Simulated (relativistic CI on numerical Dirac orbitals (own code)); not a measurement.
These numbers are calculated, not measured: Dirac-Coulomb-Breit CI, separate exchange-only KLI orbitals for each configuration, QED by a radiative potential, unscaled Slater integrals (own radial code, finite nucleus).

The strongest absorption lines from the ground level of an ion, among the configurations computed and to levels below about 5600 eV (vacuum wavelength in Å, gf): 2.3293 (5.2), 2.3358 (5.5), 2.3359 (6.8), 2.3447 (1.3), 2.3459 (1.6), 2.6747 (1), 2.9245 (0.62), 12.441 (0.69).

Question: Which ion is it?
A. Es72+
B. Sg81+
C. Sg79+
D. Nh86+

Answer: C. Sg79+ has 27 electrons and the ground level 3s2 3p6 3d9 2D_5/2; the strongest line goes to 3s2 3p6 3d8 4f 2D°_5/2. The pattern of lines fixes the number of electrons, and along that sequence the line energies rise steadily with the charge (about as its square where n changes within one kind of shell, about linearly where n is kept but much faster in heavy ions where fine structure, which grows about as Z⁴, sets the gap, and irregularly where shells cross), which fixes Z. Configurations outside the model, such as inner-shell arrays, can give stronger lines. At this charge energies of transitions that change n are usually good to better than 1 %, and those within a shell (Δn = 0) to a few per cent.

LS names give the leading component of a level, which can be under half, so a name can repeat, a term be missing and a line seem to break the LS rules.

The calculation behind this took 0.76 s (wall time) on one thread (processor not recorded).
